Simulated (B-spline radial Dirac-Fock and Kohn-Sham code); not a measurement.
## Photoemission from U at 3610 eV, detector at θ = 45°, φ = 0°

System: neutral uranium, [Rn] 5f3 6d1 7s2. These are calculated numbers from a radial atomic solver; the model is Dirac-Hartree-Slater photoionisation with a Latter tail; cross sections with all multipoles, angular parameters from the dipole term and its interference with E2. Thresholds are tabulated edges, those marked * orbital energies of the model. For linearly polarised light dσ/dΩ = σ/(4π) [1 + β P₂(cos θ) + (δ + γ cos²θ) sin θ cos φ], with θ from the polarisation vector and φ the angle between the beam and the projection of the electron momentum on the plane normal to the polarisation. The dipole factor is 1 + βP₂ and the non-dipole term is the rest of the bracket. Open shells are filled statistically over j.

| subshell | threshold (eV) | σ (kb) | β | γ | δ | dipole factor | non-dipole term | dσ/dΩ (kb/sr) |
| --- | --- | --- | --- | --- | --- | --- | --- | --- |
| 3d5/2 | 3552.0 | 286 | 0.44 | -0.03 | 0.014 | 1.111 | 0.000 | 25.2 |
| 4s | 1439.0 | 8.84 | 1.74 | 0.69 | -0.002 | 1.435 | +0.241 | 1.18 |
| 4p1/2 | 1271.0 | 10.9 | 1.60 | 0.32 | -0.006 | 1.399 | +0.108 | 1.31 |
| 4p3/2 | 1043.0 | 28.1 | 1.56 | 0.07 | -0.001 | 1.391 | +0.024 | 3.17 |
| 4d3/2 | 778.3 | 32.4 | 1.32 | -0.01 | 0.032 | 1.330 | +0.018 | 3.48 |
| 4d5/2 | 736.2 | 44.8 | 1.36 | 0.04 | 0.028 | 1.340 | +0.033 | 4.89 |
| 4f5/2 | 388.2 | 18.6 | 1.07 | 0.59 | 0.146 | 1.267 | +0.311 | 2.34 |
| 4f7/2 | 377.4 | 23.1 | 1.05 | 0.61 | 0.147 | 1.261 | +0.321 | 2.91 |
| 5s | 321.0 | 2.54 | 1.77 | 0.44 | -0.003 | 1.443 | +0.153 | 0.323 |
| 5p1/2 | 257.0 | 2.91 | 1.70 | 0.13 | -0.011 | 1.425 | +0.038 | 0.339 |
| 5p3/2 | 192.0 | 6.82 | 1.66 | -0.01 | -0.001 | 1.414 | -0.003 | 0.766 |
| 5d3/2 | 102.8 | 6.09 | 1.41 | 0.06 | 0.033 | 1.353 | +0.045 | 0.677 |
| 5d5/2 | 94.20 | 8.29 | 1.41 | 0.12 | 0.029 | 1.353 | +0.062 | 0.933 |
| 5f5/2 | 8.23* | 0.357 | 1.09 | 0.62 | 0.139 | 1.272 | +0.318 | 0.0451 |
| 5f7/2 | 7.24* | 0.432 | 1.06 | 0.65 | 0.140 | 1.265 | +0.328 | 0.0547 |
| 6s | 51.67* | 0.539 | 1.78 | 0.39 | -0.004 | 1.445 | +0.136 | 0.0678 |
| 6p1/2 | 33.53* | 0.526 | 1.72 | 0.10 | -0.011 | 1.429 | +0.028 | 0.0610 |
| 6p3/2 | 23.99* | 1.12 | 1.67 | -0.02 | -0.001 | 1.418 | -0.007 | 0.126 |
| 6d3/2 | 4.31* | 0.0442 | 1.42 | 0.07 | 0.033 | 1.356 | +0.048 | 0.00493 |
| 6d5/2 | 3.72* | 0.0542 | 1.42 | 0.13 | 0.029 | 1.354 | +0.066 | 0.00613 |
| 7s | 5.54* | 0.0553 | 1.78 | 0.38 | -0.004 | 1.445 | +0.133 | 0.00694 |
